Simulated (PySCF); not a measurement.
**Structure revision by computed shifts**

A compound C$_{6}$H$_{6}$O$_{3}$ gives the data below (simulated from a calculation) and was assigned the structure `CC(=O)Oc1ccco1`.

$^{13}$C{$^{1}$H} NMR (computed): δ 152.1 (C), 140.2 (C), 139.2 (CH), 114.1 (CH), 108.2 (CH), 51.1 (CH3).

$^{1}$H NMR (300 MHz, computed): δ 7.28 (d, J = 2.1 Hz, 1H), 7.25 (d, J = 4.0 Hz, 1H), 6.45 (dd, J = 4.0, 2.1 Hz, 1H), 3.78 (s, 3H).

PySCF 2.14 calculation with NMR shieldings at KT2/pcSseg-1/GIAO, PBE0-D3(BJ)/def2-SVP structure and spin–spin couplings from B3LYP/pcJ-1 (without the spin–dipole term); no solvent model, single conformer, relativity neglected, fast rotation and ring inversion assumed for equivalent nuclei.

δ = σ(ref) − σ, references computed at the same level: TMS for $^{1}$H (31.18 ppm), $^{13}$C (183.22 ppm).

(1) Compare with the shifts computed for the proposed structure, pairing carbons in order of shift.

(2) Which isomer fits?

Answers

(1) Atom-mapped SMILES (the numbers label the heavy atoms): `[CH3:1][C:2](=[O:3])[O:4][c:5]1[cH:6][cH:7][cH:8][o:9]1` (H(Xn): hydrogen on atom n).

```tsv
atom	computed for proposal	given list	difference
C2	155.4	152.1	+3.3
C5	149.3	140.2	+9.1
C8	125.7	139.2	-13.5
C7	107.8	114.1	-6.3
C6	88.6	108.2	-19.6
C1	20.8	51.1	-30.3
```

The rms difference is 16.4 ppm and the largest -30.3 ppm at C1 (methyl carbon α to a carbonyl). The proposal doesn't fit.

(2) `InChI=1S/C6H6O3/c1-8-6(7)5-3-2-4-9-5/h2-4H,1H3`.

Carbon types of the structure: 2 × C, 3 × CH, 1 × CH3, which accounts for all hydrogens. δC 152.1: ester carbonyl carbon; lone-pair donation from the attached heteroatom keeps it upfield of a ketone carbonyl. δC 140.2: substituted aromatic carbon next to the ring oxygen. δC 139.2: aromatic CH next to the ring oxygen. δC 114.1, 108.2: aromatic CH. The protons at 7.25 and 6.45 share a coupling of 4.0 Hz (vicinal, an ortho-type coupling).

The data come from this structure; uniqueness wasn't tested.

Multiplet labels drop couplings under 1 Hz and merge nearly equal ones. Unscaled 3J(H,H) at this level run about 10 % above measured values. Shifts are as computed. Against solution values, carbons near 30 ppm lie about +2 ppm off and those near 130 ppm about -5 ppm. Of 1211 compounds with measured shifts, 218 miss one by over three times the rms of a fit or turn the order of signals round; such compounds aren't used in these exercises.

Wall time of the runs with 15 atoms in the input: KT2/pcSseg-1 NMR shielding (2 runs), 24 to 36 s each; B3LYP/pcJ-1 indirect spin-spin coupling, 56 s. They ran on one thread (processor not recorded). Each time covers all that its run computed.
